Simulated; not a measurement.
CH26Sn15, a nanocrystal cut from the lattice of tin (1 of the caps CH3) was relaxed with PBE-D4 (def2-SVP) in these states: charge +1 doublet, neutral singlet. The geometries follow in no particular order.

In the def2 sets Sn takes a core potential; there is no spin–orbit coupling. Single mean-field runs in def2-SVP are fitted with def2-universal-jkfit.

A:

```xyz
42

Sn   -3.436    3.864    0.651
Sn    4.333   -1.034    2.042
Sn    0.466    1.388    1.338
Sn   -0.701    2.812   -2.886
Sn    3.201    0.366   -2.199
Sn   -0.906   -1.663   -1.872
Sn   -4.806    0.783   -2.547
Sn    3.009   -4.099   -1.189
Sn   -2.153    1.921    2.231
Sn   -3.380    3.165   -2.077
Sn    1.704   -0.575    2.938
Sn    4.396   -1.699   -0.694
Sn   -3.634   -1.402   -1.218
Sn    0.272   -3.868   -0.572
Sn    0.513    0.733   -1.407
C     1.651    0.020    5.041
H    -5.074    4.106    1.180
H    -2.605    5.376    0.858
H     5.104   -2.284    2.973
H     5.269    0.412    2.280
H     1.364    2.875    1.502
H     0.192    4.287   -2.656
H    -0.632    2.439   -4.583
H     4.077    1.852   -1.984
H     3.262   -0.016   -3.894
H    -0.815   -1.965   -3.587
H    -6.468    0.970   -2.072
H    -4.799    0.455   -4.253
H     3.722   -5.410   -0.297
H     3.153   -4.496   -2.874
H    -2.110    2.439    3.892
H    -3.073    0.450    2.192
H    -4.107    4.451   -3.005
H     0.601    0.211    5.338
H     2.069   -0.795    5.665
H     2.249    0.940    5.185
H     0.793   -2.048    2.770
H     6.055   -1.900   -1.198
H    -3.786   -1.189    0.497
H    -4.477   -2.869   -1.622
H     0.074   -3.682    1.141
H    -0.566   -5.323   -1.027
```

B:

```csv
atom,x (Å),y (Å),z (Å)
Sn1,-1.488,-1.667,4.646
Sn2,2.808,-2.014,-3.321
Sn3,0.323,-2.088,0.459
Sn4,1.506,1.521,3.177
Sn5,3.346,1.420,-0.244
Sn6,-1.162,2.532,-0.535
Sn7,-2.941,2.798,3.647
Sn8,1.406,2.466,-4.307
Sn9,-1.961,-2.605,2.037
Sn10,-0.924,1.097,4.648
Sn11,0.317,-2.812,-2.275
Sn12,3.258,0.758,-3.039
Sn13,-3.530,2.202,0.962
Sn14,-1.195,2.062,-3.317
Sn15,0.681,0.702,0.551
C16,-0.064,-4.943,-2.510
H17,-2.886,-1.903,5.639
H18,-0.140,-2.495,5.343
H19,2.905,-2.354,-5.017
H20,4.096,-2.836,-2.508
H21,1.742,-2.689,1.269
H22,2.818,0.523,3.713
H23,2.030,3.172,3.152
H24,4.505,0.493,0.652
H25,3.616,3.104,0.060
H26,-0.438,4.078,-0.204
H27,-4.338,2.564,4.642
H28,-2.395,4.432,3.793
H29,1.475,2.134,-6.005
H30,1.886,4.101,-4.015
H31,-2.289,-4.305,2.024
H32,-3.294,-1.768,1.316
H33,-0.415,1.619,6.232
H34,-1.051,-5.183,-2.070
H35,-0.071,-5.184,-3.590
H36,0.727,-5.525,-2.003
H37,-0.944,-1.872,-3.013
H38,4.891,1.171,-3.492
H39,-4.016,0.549,0.791
H40,-4.769,3.230,0.330
H41,-1.670,0.414,-3.547
H42,-2.355,3.101,-4.070
```

**Question.** Judge from the bond lengths which geometry belongs to which state (an estimate).

**Answer.** A is the neutral singlet (Sn5–Sn12 2.821 Å, Sn4–Sn10 2.821 Å, Sn5–Sn15 2.826 Å); B is the charge +1 doublet (Sn5–Sn12 2.873 Å, Sn4–Sn10 2.872 Å, Sn5–Sn15 2.872 Å).

Time and hardware: of two timed runs behind this (PBE-D4/def2-SVP relaxation; inputs of 42 atoms), the shorter took 47 s of wall time and the longer 2 min, on one NVIDIA H100 GPU, with 2 threads of AMD EPYC 7R13. Launch command: `dft run in.yaml --threads 2 --pin off --events-out ev --progress --plain --max-ram 20480MiB --backend cuda --devices 0, --max-vram 18GiB`. The hosts and some GPUs were shared, so the times are rough. The program was a development build.
